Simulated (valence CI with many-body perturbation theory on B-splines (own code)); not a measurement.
# Pa⁸⁴⁺: electric-dipole lines

Calculated by valence CI with perturbative core correlation (CI+MBPT): five valence electrons over a frozen Dirac-Fock core [He], a basis of 11 s, 11 p, 10 d, 8 f, 5 g, 2 h functions for each j, with the one-electron correlation potential Σ1 (screened to all orders), the two-electron term Σ2, the three-electron term Σ3, Breit, model QED; selected single and double excitations, second order for the rest, scaled by the run's own slope (own B-spline code, finite nucleus).

The last digits are not significant, and no measured levels were compared; by estimate large intervals hold to a few tenths of a per cent, small ones and those within an open d or f shell to about a per cent. Among the levels kept, up to 7300 cm⁻¹ of a level comes from second order outside the variational space, and about a tenth of that is noise between levels of different J, which matters for small intervals.

Lines 51 to 100 of 600 in falling wavelength, among levels below 1691.3 Ry, chosen from the strongest by gf and those to the six lowest levels. Wavelengths and rates use the calculated energies. Electric multipoles are in the length gauge with retardation, E1 and E2 with the static RPA response of the core. Weak lines are less certain than strong ones. Lines between different terms over intervals too small for the method are left out, as are lines whose strength nearly cancels. The highest levels of a list are the least certain.

Levels are named by their leading jj configuration (3d3/2^4 stands for four electrons in 3d with j = 3/2), which in mixed levels can hold well under half, so a name can repeat and another be missing. Letters in brackets count levels of one name in rising energy.

| λ vac (Å) | Upper | Lower | A (s⁻¹) | log gf | Branch % |
| --- | --- | --- | --- | --- | --- |
| 10.41 | (2s 2p1/2 2p3/2^2 3d3/2) J=5/2 [e] | (2s 2p1/2 2p3/2^2 3p1/2) J=3/2 [d] | 4.72e+12 | -0.34 | 0.1 |
| 10.39 | (2s^2 2p1/2 2p3/2 3d3/2) J=5/2 [b] | (2s^2 2p1/2 2p3/2 3p1/2) J=3/2 [b] | 4.60e+12 | -0.35 | 0.1 |
| 10.39 | (2s 2p1/2 2p3/2^2 3d3/2) J=3/2 [e] | (2s 2p1/2 2p3/2^2 3p1/2) J=1/2 [c] | 2.22e+12 | -0.84 | 0.0 |
| 10.38 | (2s 2p1/2 2p3/2^2 3d3/2) J=7/2 [b] | (2s 2p1/2 2p3/2^2 3p1/2) J=5/2 [b] | 3.55e+12 | -0.34 | 0.1 |
| 10.37 | (2s 2p1/2 2p3/2^2 3d3/2) J=3/2 [e] | (2s 2p1/2 2p3/2^2 3p1/2) J=3/2 [d] | 2.38e+12 | -0.81 | 0.0 |
| 10.35 | (2s 2p1/2 2p3/2^2 3d3/2) J=3/2 [f] | (2s 2p1/2 2p3/2^2 3p1/2) J=1/2 [c] | 1.90e+12 | -0.91 | 0.0 |
| 10.34 | (2s^2 2p1/2 2p3/2 3d3/2) J=3/2 [b] | (2s^2 2p1/2 2p3/2 3p1/2) J=3/2 [b] | 4.82e+12 | -0.51 | 0.1 |
| 10.33 | (2s 2p1/2 2p3/2^2 3d3/2) J=3/2 [f] | (2s 2p1/2 2p3/2^2 3p1/2) J=3/2 [d] | 2.59e+12 | -0.78 | 0.1 |
| 10.33 | (2s^2 2p1/2 2p3/2 3d5/2) J=7/2 [a] | (2s 2p1/2^2 2p3/2 3s) J=5/2 | 8.70e+11 | -0.95 | 2.0 |
| 10.33 | (2s 2p1/2 2p3/2^2 3d3/2) J=5/2 [b] | (2s 2p1/2 2p3/2^2 3p1/2) J=5/2 [b] | 5.44e+12 | -0.28 | 0.1 |
| 10.26 | (2s^2 2p3/2^2 3d5/2) J=7/2 | (2s 2p1/2 2p3/2^2 3s) J=5/2 [b] | 2.18e+12 | -0.56 | 1.5 |
| 10.26 | (2s 2p1/2 2p3/2^2 3d3/2) J=3/2 [b] | (2s 2p1/2 2p3/2^2 3p1/2) J=5/2 [b] | 6.86e+12 | -0.36 | 0.1 |
| 10.26 | (2s 2p1/2 2p3/2^2 3d3/2) J=1/2 [d] | (2s 2p1/2 2p3/2^2 3p1/2) J=1/2 [c] | 3.84e+12 | -0.92 | 0.1 |
| 10.22 | (2s^2 2p1/2 2p3/2 3d3/2) J=1/2 [b] | (2s^2 2p1/2 2p3/2 3p1/2) J=3/2 [b] | 5.85e+12 | -0.74 | 0.1 |
| 10.19 | (2s 2p1/2 2p3/2^2 3p3/2) J=5/2 [a] | (2s 2p1/2 2p3/2^2 3s) J=3/2 [a] | 5.16e+12 | -0.32 | 1.1 |
| 10.17 | (2s 2p1/2 2p3/2^2 3p3/2) J=3/2 [a] | (2s 2p1/2 2p3/2^2 3s) J=5/2 [b] | 4.23e+12 | -0.58 | 0.5 |
| 10.14 | (2s^2 2p1/2 2p3/2 3d5/2) J=3/2 [b] | (2s 2p1/2^2 2p3/2 3s) J=3/2 [a] | 2.63e+12 | -0.79 | 0.1 |
| 10.14 | (2s 2p1/2 2p3/2^2 3p3/2) J=3/2 [e] | (2s 2p1/2 2p3/2^2 3s) J=1/2 [c] | 4.77e+12 | -0.53 | 0.7 |
| 10.13 | (2s^2 2p1/2 2p3/2 3d3/2) J=5/2 [a] | (2s^2 2p1/2 2p3/2 3p1/2) J=5/2 | 1.73e+12 | -0.80 | 0.4 |
| 10.12 | (2s 2p1/2^2 2p3/2 3d3/2) J=5/2 [a] | (2s 2p1/2^2 2p3/2 3p1/2) J=3/2 [a] | 3.82e+12 | -0.45 | 0.9 |
| 10.12 | (2s 2p1/2 2p3/2^2 3p3/2) J=7/2 [b] | (2s 2p1/2 2p3/2^2 3s) J=5/2 [b] | 2.56e+12 | -0.50 | 1.0 |
| 10.12 | (2s 2p1/2 2p3/2^2 3p3/2) J=1/2 [c] | (2s 2p1/2 2p3/2^2 3s) J=1/2 [c] | 9.10e+12 | -0.55 | 0.8 |
| 10.11 | (2s 2p1/2^2 2p3/2 3d3/2) J=5/2 [a] | (2s 2p1/2^2 2p3/2 3p1/2) J=5/2 | 4.37e+12 | -0.40 | 1.1 |
| 10.10 | (2s 2p1/2 2p3/2^2 3p3/2) J=1/2 [a] | (2s 2p1/2 2p3/2^2 3s) J=3/2 [a] | 1.14e+13 | -0.46 | 1.3 |
| 10.09 | (2s 2p1/2^2 2p3/2 3d3/2) J=3/2 [b] | (2s 2p1/2^2 2p3/2 3p1/2) J=3/2 [b] | 3.53e+12 | -0.67 | 0.6 |
| 10.09 | (2s 2p1/2^2 2p3/2 3d3/2) J=3/2 [b] | (2s 2p1/2^2 2p3/2 3p1/2) J=1/2 | 4.52e+12 | -0.56 | 0.7 |
| 10.08 | (2s^2 2p3/2^2 3d3/2) J=7/2 | (2s^2 2p3/2^2 3p1/2) J=5/2 | 8.24e+12 | 0.00 | 0.2 |
| 10.07 | (2s 2p1/2^2 2p3/2 3d3/2) J=5/2 [b] | (2s 2p1/2^2 2p3/2 3p1/2) J=3/2 [b] | 8.34e+12 | -0.12 | 2.6 |
| 10.06 | (2s^2 2p3/2^2 3d3/2) J=3/2 [a] | (2s^2 2p3/2^2 3p1/2) J=3/2 | 6.43e+12 | -0.41 | 0.2 |
| 10.06 | (2s^2 2p3/2^2 3d3/2) J=5/2 | (2s^2 2p3/2^2 3p1/2) J=5/2 | 4.38e+12 | -0.40 | 0.1 |
| 10.06 | (2s^2 2p1/2^2 3d3/2) J=3/2 | (2s^2 2p1/2^2 3p1/2) J=1/2 | 8.28e+12 | -0.30 | 1.4 |
| 10.06 | (2s 2p1/2 2p3/2^2 3d3/2) J=5/2 [a] | (2s 2p1/2 2p3/2^2 3p1/2) J=5/2 [a] | 4.42e+12 | -0.40 | 0.5 |
| 10.06 | (2s 2p1/2^2 2p3/2 3d3/2) J=3/2 [a] | (2s 2p1/2^2 2p3/2 3p1/2) J=3/2 [a] | 6.64e+12 | -0.39 | 0.8 |
| 10.05 | (2s^2 2p3/2^2 3d3/2) J=5/2 | (2s^2 2p3/2^2 3p1/2) J=3/2 | 3.85e+12 | -0.46 | 0.1 |
| 10.05 | (2s 2p1/2 2p3/2^2 3p3/2) J=7/2 [c] | (2s 2p1/2 2p3/2^2 3s) J=5/2 [c] | 1.16e+13 | 0.15 | 1.4 |
| 10.05 | (2s 2p1/2^2 2p3/2 3p3/2) J=3/2 [a] | (2s 2p1/2^2 2p3/2 3s) J=3/2 [a] | 6.25e+12 | -0.42 | 0.4 |
| 10.04 | (2s^2 2p3/2^2 3d3/2) J=3/2 [b] | (2s^2 2p3/2^2 3p1/2) J=1/2 | 8.08e+12 | -0.31 | 0.2 |
| 10.04 | (2s^2 2p1/2 2p3/2 3p3/2) J=3/2 [a] | (2s^2 2p1/2 2p3/2 3s) J=3/2 [b] | 6.10e+12 | -0.43 | 28.2 |
| 10.04 | (2s 2p1/2 2p3/2^2 3d3/2) J=5/2 [c] | (2s 2p1/2 2p3/2^2 3p1/2) J=5/2 [c] | 1.56e+12 | -0.85 | 0.3 |
| 10.04 | (2s 2p1/2 2p3/2^2 3p3/2) J=5/2 [c] | (2s 2p1/2 2p3/2^2 3s) J=3/2 [d] | 9.08e+12 | -0.08 | 1.0 |
| 10.04 | (2s^2 2p1/2 2p3/2 3d3/2) J=5/2 [a] | (2s^2 2p1/2 2p3/2 3p1/2) J=3/2 [a] | 6.49e+12 | -0.23 | 1.4 |
| 10.03 | (2s^2 2p3/2^2 3p3/2) J=5/2 | (2s^2 2p3/2^2 3s) J=3/2 | 5.70e+12 | -0.29 | 18.7 |
| 10.03 | (2s^2 2p1/2 2p3/2 3d3/2) J=3/2 [a] | (2s^2 2p1/2 2p3/2 3p1/2) J=3/2 [a] | 3.19e+12 | -0.71 | 0.2 |
| 10.03 | (2s 2p1/2 2p3/2^2 3d3/2) J=7/2 [c] | (2s 2p1/2 2p3/2^2 3p1/2) J=5/2 [c] | 8.30e+12 | 0.00 | 4.0 |
| 10.03 | (2s 2p1/2^2 2p3/2 3d3/2) J=7/2 | (2s 2p1/2^2 2p3/2 3p1/2) J=5/2 | 8.26e+12 | 0.00 | 5.4 |
| 10.03 | (2s 2p1/2 2p3/2^2 3d3/2) J=3/2 [c] | (2s 2p1/2 2p3/2^2 3p1/2) J=1/2 [a] | 7.49e+12 | -0.35 | 1.0 |
| 10.02 | (2s^2 2p3/2^2 3p3/2) J=1/2 | (2s^2 2p3/2^2 3s) J=3/2 | 1.21e+13 | -0.44 | 38.1 |
| 10.01 | (2s^2 2p3/2^2 3d3/2) J=1/2 | (2s^2 2p3/2^2 3p1/2) J=3/2 | 8.32e+12 | -0.60 | 0.2 |
| 10.01 | (2s 2p1/2 2p3/2^2 3d3/2) J=5/2 [c] | (2s 2p1/2 2p3/2^2 3p1/2) J=3/2 [b] | 6.06e+12 | -0.26 | 1.1 |
| 10.00 | (2s 2p1/2 2p3/2^2 3p3/2) J=1/2 [b] | (2s 2p1/2 2p3/2^2 3s) J=3/2 [c] | 5.57e+12 | -0.78 | 2.8 |

(1) How does gf follow from A for the line at 10.00 Å?

Results:

(1) gf = 1.4992 × (2J+1)_upper × A / σ², with σ = 9997344 cm⁻¹ and 2J+1 = 2: gf = 0.167.

The calculation behind this needed 2.3 min of wall time on one thread of Arm Neoverse V1. The host was shared, so the time is rough.
